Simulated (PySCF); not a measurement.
Ligand exchange on a metal centre used in film growth or etching (Ti CH3-SH). Isolated molecules, 0 K electronic values unless said otherwise. One relaxed conformer stands for each flexible species; it need not be the lowest.

Computed with PBE-D3(BJ)/def2-TZVP // BP86-D3(BJ)/def2-SVP in PySCF. 

| species | HOMO–LUMO gap (eV) | coordination number | HOMO (eV) |
|---|---|---|---|
| 0 of 4 CH3 replaced by SH ([Ti(CH3)4]) | 3.48 | 4 | -6.14 |
| 1 of 4 CH3 replaced by SH | 3.17 | 4 | -6.31 |
| 2 of 4 CH3 replaced by SH ([Ti(CH3)2(SH)2]) | 3.11 | 4 | -6.47 |
| 4 of 4 CH3 replaced by SH | 2.78 | 4 | -6.66 |
